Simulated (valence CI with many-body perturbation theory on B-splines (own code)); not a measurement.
# Level structure of Mt²⁶⁺

Level of theory: configuration interaction combined with many-body perturbation theory (CI+MBPT): five valence electrons over a frozen Dirac-Fock core [Xe] 4f14 5d10, a basis of 7 s, 7 p, 7 d, 7 f, 4 g, 2 h functions for each j, with the one-electron correlation potential Σ1 (screened to all orders), the two-electron term Σ2, the three-electron term Σ3, Breit, model QED; selected single and double excitations, second order for the rest, scaled by the run's own slope (own B-spline code, finite nucleus).

No measured spectrum was set against this ion. As an estimate, large intervals hold to a few tenths of a per cent, small ones and those within an open d or f shell to about a per cent. Among the levels kept, up to 970 cm⁻¹ of a level comes from second order outside the variational space, and about a tenth of that is noise between levels of different J, which matters for small intervals. The start configuration was taken from a lighter ion of the sequence.

Levels 1 to 45 of 205, with energies above the lowest level, (5f5/2^3 6s^2) J=9/2. "Leading %" is the weight of the configuration and term that name the level; weights of strongly mixed levels are sums over their largest components and can fall short. In the jj column 3d3/2^4 stands for four electrons in 3d with j = 3/2. Lifetimes count E1, E2, E3, M1 and M2 decay at the calculated energies, and are blank where another channel may lead or the interval is too uncertain; long ones can be off by a factor of two.

```csv
No.,Configuration,Term,J,E (eV),Leading %,Lifetime,Leading jj
1,5f3 6s2,4I°,9/2,0.000,63,,5f5/2^3 6s^2 (95 %)
2,5f4 6s,6I,7/2,1.696,56,1.95 s,5f5/2^4 6s (83 %)
3,5f3 6s2,2D°,3/2,2.956,40,,5f5/2^3 6s^2 (95 %)
4,5f4 6s,6I,9/2,3.269,35,2.71 ms,5f5/2^4 6s (80 %)
5,5f4 6s,4F,3/2,4.676,40,2.13 ms,5f5/2^4 6s (92 %)
6,5f3 6s2,4G°,5/2,4.683,43,47.1 ms,5f5/2^3 6s^2 (86 %)
7,5f4 6s,4F,5/2,5.216,23,571 μs,5f5/2^4 6s (89 %)
8,5f3 6s2,4I°,11/2,5.920,87,294 μs,5f5/2^2 5f7/2 6s^2 (97 %)
9,5f4 6s,6I,11/2,7.344,67,497 μs,5f5/2^3 5f7/2 6s (85 %)
10,5f3 6s2,2G°,9/2,7.655,34,210 μs,5f5/2^2 5f7/2 6s^2 (94 %)
11,5f4 6s,6I,9/2,7.765,46,149 μs,5f5/2^3 5f7/2 6s (73 %)
12,5f4 6s,6F,1/2,8.407,69,429 μs,5f5/2^3 5f7/2 6s (94 %)
13,5f3 6s2,4F°,5/2,8.572,63,250 μs,5f5/2^2 5f7/2 6s^2 (90 %)
14,5f3 6s2,2K°,13/2,8.592,46,5.09 ms,5f5/2^2 5f7/2 6s^2 (87 %)
15,5f3 6s2,4S°,3/2,8.649,38,500 μs,5f5/2^2 5f7/2 6s^2 (96 %)
16,5f4 6s,4G,7/2,8.800,28,432 μs,5f5/2^3 5f7/2 6s (84 %)
17,5f3 6s2,2G°,7/2,8.900,50,69.7 μs,5f5/2^2 5f7/2 6s^2 (96 %)
18,5f5,4G°,5/2,8.901,33,147 μs,5f5/2^5 (79 %)
19,5f4 6s,6F,3/2,9.087,39,227 μs,5f5/2^3 5f7/2 6s (92 %)
20,5f4 6s,6I,13/2,9.218,44,5.40 ms,5f5/2^3 5f7/2 6s (77 %)
21,5f4 6s,6G,5/2,9.449,42,170 μs,5f5/2^3 5f7/2 6s (94 %)
22,5f4 6s,4P,1/2,9.851,44,1.23 ms,5f5/2^4 6s (85 %)
23,5f3 6s2,4G°,7/2,9.954,53,216 μs,5f5/2^2 5f7/2 6s^2 (89 %)
24,5f4 6s,4I,9/2,10.002,43,358 μs,5f5/2^3 5f7/2 6s (96 %)
25,5f4 6s,4K,15/2,10.048,33,80.9 ms,5f5/2^3 5f7/2 6s (86 %)
26,5f4 6s,6F,7/2,10.062,38,392 μs,5f5/2^3 5f7/2 6s (89 %)
27,5f3 6s2,2K°,15/2,10.135,42,47.6 ms,5f5/2^2 5f7/2 6s^2 (88 %)
28,5f4 6s,6S,5/2,10.323,28,502 μs,5f5/2^3 5f7/2 6s (88 %)
29,5f4 6s,4K,11/2,10.435,47,396 μs,5f5/2^3 5f7/2 6s (92 %)
30,5f4 6s,4K,17/2,10.860,29,61.9 ms,5f5/2^3 5f7/2 6s (87 %)
31,5f3 6s2,4D°,5/2,11.011,38,134 μs,5f5/2^2 5f7/2 6s^2 (91 %)
32,5f3 6s2,4D°,1/2,11.043,60,61.0 μs,5f5/2^2 5f7/2 6s^2 (95 %)
33,5f3 6s2,4D°,3/2,11.055,42,34.1 μs,5f5/2^2 5f7/2 6s^2 (89 %)
34,5f4 6s,4L,13/2,11.257,41,1.35 ms,5f5/2^3 5f7/2 6s (87 %)
35,5f3 6s2,2H°,11/2,11.281,40,343 μs,5f5/2^2 5f7/2 6s^2 (92 %)
36,5f4 6s,2G,7/2,11.398,33,202 μs,5f5/2^3 5f7/2 6s (83 %)
37,5f4 6s,4F,3/2,11.519,34,45.0 μs,5f5/2^3 5f7/2 6s (91 %)
38,5f4 6s,4M,15/2,11.567,36,3.59 ms,5f5/2^3 5f7/2 6s (93 %)
39,5f4 6s,4G,5/2,11.926,39,21.1 μs,5f5/2^3 5f7/2 6s (90 %)
40,5f3 6s2,2H°,9/2,12.074,30,212 μs,5f5/2^2 5f7/2 6s^2 (76 %)
41,5f4 6s,2F,5/2,12.075,29,17.9 μs,5f5/2^3 5f7/2 6s (83 %)
42,5f4 6s,4G,11/2,12.083,27,120 μs,5f5/2^3 5f7/2 6s (79 %)
43,5f4 6s,4F,3/2,12.484,21,58.4 μs,5f5/2^3 5f7/2 6s (92 %)
44,5f4 6s,6F,9/2,12.817,18,152 μs,5f5/2^3 5f7/2 6s (81 %)
45,5f4 6s,4I,9/2,12.925,20,165 μs,5f5/2^3 5f7/2 6s (79 %)
```

Where two levels of one J and parity lie close, their mixing, g and order are uncertain.

The ionisation energy to 5f3 6s 5I°_4 of the next ion comes out as 671.13 eV. All 205 levels together are meant to be complete up to 24.859 eV.

Cost: the calculation behind this took 25 min on one thread of Intel Xeon at 2.3 GHz. The host was shared with other jobs, which can slow a run.
